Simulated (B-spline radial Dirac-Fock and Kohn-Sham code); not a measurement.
# Two-hole binding energies of Lr¹⁷⁺

System: lawrencium as Lr¹⁷⁺, [Xe] 4f14 5d10 5f6 6s2.

Calculated with a B-spline atomic structure program, using relaxed Dirac-Fock hole states (ΔSCF) with Breit and QED corrections and a finite nucleus. U is the two-hole binding energy less the two single-hole energies, the effective repulsion of the holes after relaxation. Each two-hole energy is an average over J within one jj subconfiguration.

| holes | E(a) (eV) | E(b) (eV) | E(ab) (eV) | U (eV) |
| --- | --- | --- | --- | --- |
| 1s⁻¹ 2p3/2⁻¹ | 153335.9 | 22736.4 | ? | ? |
| 1s⁻¹ 3p1/2⁻¹ | 153335.9 | 7860.4 | 161457.3 | 261.0 |
| 2s⁻¹ 2p1/2⁻¹ | 30470.8 | 29481.0 | 60359.0 | 407.2 |
| 2p1/2⁻¹ 2p3/2⁻¹ | 29481.0 | 22736.4 | 52635.7 | 418.2 |
| 2s⁻¹ 3p1/2⁻¹ | 30470.8 | 7860.4 | 38521.8 | 190.5 |
| 2s⁻¹ 3p3/2⁻¹ | 30470.8 | 6248.9 | 36879.1 | 159.4 |
| 2s⁻¹ 3d5/2⁻¹ | 30470.8 | 5258.4 | 35897.6 | 168.5 |
| 2p1/2⁻¹ 3d5/2⁻¹ | 29481.0 | 5258.4 | 34911.7 | 172.3 |
| 2p3/2⁻¹ 3p1/2⁻¹ | 22736.4 | 7860.4 | 30784.3 | 187.4 |
| 2p3/2⁻¹ 3d3/2⁻¹ | 22736.4 | 5557.2 | 28474.4 | 180.7 |
| 3p1/2⁻² | 7860.4 | 7860.4 | 15866.9 | 146.0 |
| 4d5/2⁻² | 1489.8 | 1489.8 | 3035.8 | 56.2 |
| 4f5/2⁻² | 1052.8 | 1052.8 | 2165.3 | 59.7 |
| 5d5/2⁻² | 508.2 | 508.2 | 1047.3 | 31.0 |

Problem. Give the missing two-hole energy and U.

Solution. E(ab) = 176608.3 eV and U = 536.0 eV.
